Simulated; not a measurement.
Species: At7+. Configuration: [Xe] 4f14 5d10. Calculated with a radial shooting solver on a logarithmic mesh with Libxc functionals: scalar-relativistic Kohn-Sham, PBEsol, spin-polarised, spherical densities, finite nucleus; Fermi nuclear charge, rms radius 5.5391 fm.

Radial electron density D(r) = 4 pi r^2 rho(r):

r (bohr),D(r) (e/bohr)
0.0006843,8.551
0.0009127,12.95
0.001217,19.33
0.001624,28.34
0.002165,40.57
0.002888,56.27
0.003852,74.88
0.005138,94.37
0.006908,111.2
0.009213,119.6
0.01229,117.2
0.01639,108.7
0.02186,107.5
0.02916,125.9
0.03889,154.5
0.05186,161.0
0.06917,137.5
0.09226,130.5
0.1231,152.4
0.1641,134.3
0.2189,91.68
0.292,100.4
0.3894,96.19
0.5194,51.85
0.6983,31.22
0.9314,25.30
1.242,12.71
1.657,3.288
2.21,0.3870
2.947,0.01591
3.931,0.0001508

D(r) has 4 maxima, at r = 0.00998, 0.0471, 0.131, 0.332 bohr, and minima at 0.0195, 0.0838, 0.237 bohr, inside which lie 1.86, 10.93, 30.12 electrons.

The calculation behind this took 0.29 s of wall time on one thread (processor not recorded).
